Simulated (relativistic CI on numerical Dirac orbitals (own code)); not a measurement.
Inner-shell lines of Rf¹⁰⁰⁺

Method of calculation: Dirac-Coulomb-Breit CI, orbitals from a KLI potential per configuration, QED by a radiative potential, unscaled Slater integrals (own radial code, finite nucleus).

Configurations in the expansion: 1s²2s², 1s2s²2p, 1s2s²3p, 1s²2s2p, 1s2s2p², 1s2s2p3p. Levels of other configurations are missing.

The table holds the strongest lines. The upper levels have an inner-shell vacancy. Auger decay, open to those above the ionisation limit, is not computed, and radiative decays to configurations outside the model are missing too. Absolute energies can be off by a few tenths of a per cent, so close lines can change order. LS names give the leading component, which can be well under half, for lower levels too. Brackets number the levels in order of energy.

```
  E (eV)              Upper             Lower   A (s⁻¹)  gA (s⁻¹)
128075.5    1s2s2p² ⁵P1 [8]  1s²2s2p ³P°1 [3]  4.94e+16  1.48e+17
128115.7    1s2s2p² ⁵P1 [8]  1s²2s2p ³P°0 [2]  2.50e+16  7.50e+16
128177.1   1s2s2p² ³D3 [10]  1s²2s2p ³P°2 [4]  4.95e+16  3.47e+17
128203.9   1s2s²2p ³P°1 [6]    1s²2s² ¹S0 [1]  5.05e+16  1.51e+17
128205.9   1s2s2p² ³D2 [15]  1s²2s2p ¹P°1 [5]  3.23e+16  1.62e+17
128219.1   1s2s2p² ⁵P2 [12]  1s²2s2p ³P°2 [4]  3.69e+16  1.85e+17
128282.9   1s2s2p² ³D1 [17]  1s²2s2p ¹P°1 [5]  3.09e+16  9.26e+16
128317.1   1s2s2p² ⁵P1 [14]  1s²2s2p ³P°2 [4]  2.87e+16  8.60e+16
128537.7   1s2s2p² ¹D2 [18]  1s²2s2p ¹P°1 [5]  1.50e+16  7.50e+16
135969.0   1s2s2p² ⁵P1 [14]  1s²2s2p ³P°1 [3]  4.45e+16  1.34e+17
136006.7   1s2s2p² ³D2 [15]  1s²2s2p ³P°1 [3]  3.41e+16  1.70e+17
136038.2   1s2s2p² ³P0 [16]  1s²2s2p ³P°1 [3]  7.67e+16  7.67e+16
136123.9   1s2s2p² ³D1 [17]  1s²2s2p ³P°0 [2]  5.34e+16  1.60e+17
136151.3   1s2s2p² ⁵P3 [20]  1s²2s2p ³P°2 [4]  2.01e+16  1.40e+17
136255.3  1s2s²2p ¹P°1 [13]    1s²2s² ¹S0 [1]  7.77e+16  2.33e+17
136278.1   1s2s2p² ¹P1 [23]  1s²2s2p ¹P°1 [5]  9.80e+16  2.94e+17
136309.5   1s2s2p² ³P2 [21]  1s²2s2p ³P°2 [4]  9.02e+16  4.51e+17
136338.5   1s2s2p² ¹D2 [18]  1s²2s2p ³P°1 [3]  2.94e+16  1.47e+17
136371.9   1s2s2p² ³S1 [22]  1s²2s2p ³P°2 [4]  4.85e+16  1.46e+17
136487.7   1s2s2p² ³P2 [24]  1s²2s2p ¹P°1 [5]  2.66e+16  1.33e+17
```

Cost: the run behind this took 0.2 s of wall time on one thread (processor not recorded).
